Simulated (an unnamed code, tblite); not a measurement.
Removing and adding an electron: Cu(tfac)(CO) (C6H4CuF3O3). Charge 0, multiplicity 1. Geometry: PBE-D4/def2-SVP. The unnamed code, gas phase; energy differences of separate SCF runs; the oxidised species was run as a doublet alone; the reduced species was run as a doublet alone.

```tsv
atom	x (Å)	y (Å)	z (Å)
Cu1	0.258	2.101	0.961
O2	-0.756	0.525	1.503
C3	-0.792	-0.573	0.848
C4	-1.645	-1.667	1.449
C5	-0.103	-0.819	-0.370
C6	0.717	0.119	-1.020
C7	1.381	-0.352	-2.338
F8	0.440	-0.730	-3.238
F9	2.177	-1.425	-2.112
F10	2.125	0.614	-2.891
O11	0.993	1.311	-0.672
H12	-2.688	-1.304	1.545
H13	-1.291	-1.882	2.478
H14	-1.635	-2.599	0.855
H15	-0.216	-1.806	-0.837
C16	0.455	3.718	1.689
O17	0.581	4.765	2.153
```

The xTB rows come from tblite. Single mean-field runs in def2-TZVP are fitted with def2-universal-jkfit. HOMO above LUMO, or a gap near zero within one spin, warns that the state may not be the lowest or that an electron is smeared out.

Estimate orbital energies and vertical ionisation energies and electron affinities at: GFN1-xTB; GFN2-xTB; PBE-D4/def2-TZVP; PBE0-D4/def2-TZVP; CAM-B3LYP-D4/def2-TZVP.


```csv
level,−HOMO (eV),vertical IE (eV),−LUMO (eV),vertical EA (eV),HOMO–LUMO gap (eV),IE − EA (eV),remarks
GFN1-xTB,11.33,13.91,9.05,6.47,2.28,7.44,–
GFN2-xTB,11.01,13.71,8.72,5.90,2.29,7.81,–
PBE-D4/def2-TZVP,5.91,8.57,3.01,0.59,2.89,7.97,"HOMO above zero (-1 doublet), gap within one spin near zero (+1 doublet), gap within one spin near zero (-1 doublet)"
PBE0-D4/def2-TZVP,7.13,8.87,2.08,0.41,5.05,8.47,HOMO above zero (-1 doublet)
CAM-B3LYP-D4/def2-TZVP,8.36,8.95,0.96,0.30,7.40,8.65,HOMO above zero (-1 doublet)
```

Relaxing the oxidised species (PBE-D4/def2-SVP) changes its energy by -0.28 eV at PBE-D4/def2-TZVP, so the adiabatic ionisation energy to this nearest minimum is 8.28 eV. At PBE0-D4/def2-TZVP it is 8.42 eV.  Relaxing the reduced species (PBE-D4/def2-SVP) changes its energy by -0.24 eV at PBE-D4/def2-TZVP, so the adiabatic electron affinity to this nearest minimum is 0.83 eV. At PBE0-D4/def2-TZVP it is 0.51 eV. The highest occupied level of the relaxed charge -1 doublet lies above zero (up to 1.35 eV). By energy differences its removal costs 0.83 eV (each at its own geometry, to the charge 0 singlet, at PBE-D4/def2-TZVP); self-interaction error and the lack of diffuse functions both raise the level. The gap within one spin of the relaxed charge -1 doublet nearly closes, so an electron or hole may be smeared out by delocalisation error.     A HOMO above zero means that the electron is unbound at that level or that self-interaction error raises the level; the energy of removing that electron tells which. Raw xTB energy differences between charge states are shifted by several eV; the methods need an empirical correction for them. Sets without diffuse functions give affinities that are too small.

Wall time of the runs with 17 atoms in the input: PBE-D4/def2-TZVP single point in the unnamed code (5 runs), 3.8 to 15 s each on one NVIDIA H100 GPU, with 2 threads; CAM-B3LYP-D4/def2-TZVP single point in the unnamed code (3 runs), 6.5 to 9 s each on one NVIDIA H100 GPU, with 2 threads; PBE0-D4/def2-TZVP single point in the unnamed code (3 runs), 8 to 12 s each on one NVIDIA H100 GPU, with 2 threads. They ran on 2 threads of AMD EPYC 7R13, plus one NVIDIA H100 GPU. Each time covers all that its run computed. The hosts and some GPUs were shared, so the times are rough. The unnamed code was a development build.
